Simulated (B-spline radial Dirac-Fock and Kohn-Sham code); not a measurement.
**X-ray scattering factor of Pb⁵⁸⁺**

System: the Pb⁵⁸⁺ ion, configuration [Ar] 3d6.

The run's input, task.json:

```json
{"items": [{
  "Z": 82,
  "q": 58,
  "cfg": [[1, 0, 2], [2, 0, 2], [2, 1, 6], [3, 0, 2], [3, 1, 6], [3, 2, 6]],
  "A": 208,
  "rrms": 5.5012,
  "do": ["scatter"],
  "s": [0.0, 0.03, 0.04, 0.05, 0.06, 0.07, 0.09, 0.11, 0.14, 0.17, 0.2, 0.25, 0.31, 0.38, 0.46, 0.57, 0.7, 0.86, 1.06, 1.3, 1.59, 1.96, 2.41],
  "pz": [0, 0.1, 0.2, 0.3, 0.4, 0.5, 0.6, 0.8, 1.0, 1.2, 1.4, 1.6, 1.8, 2.0, 2.5, 3.0, 4.0, 5.0, 7.0, 10.0, 15.0, 20.0, 30.0, 40.0, 60.0, 100.0],
  "hv_scatter": [1000, 2000, 8047.8, 10000, 17479.3, 20000, 50000, 500000]
}]}
```

Run with: `python xray_run.py task.json out`

Method: configuration-average Dirac-Fock orbitals. Computed with an atomic code on a B-spline grid. f₀ is the Fourier transform of the spherical electron density, S the Waller-Hartree incoherent function, and s = sin θ/λ.

```tsv
s (Å⁻¹)	f₀	S
0	24.000	0.000
0.03	23.997	0.003
0.04	23.995	0.005
0.05	23.992	0.008
0.06	23.988	0.011
0.07	23.984	0.015
0.09	23.973	0.025
0.11	23.960	0.037
0.14	23.935	0.059
0.17	23.904	0.087
0.2	23.867	0.121
0.25	23.792	0.188
0.31	23.681	0.288
0.38	23.523	0.430
0.46	23.306	0.625
0.57	22.946	0.946
0.7	22.436	1.397
0.86	21.694	2.045
1.06	20.621	2.969
1.3	19.175	4.186
1.59	17.302	5.725
1.96	14.899	7.653
2.41	12.228	9.782
```

f₀ starts at the number of electrons, 24. The sum of ⟨r²⟩ over the electrons is 0.4542 bohr².
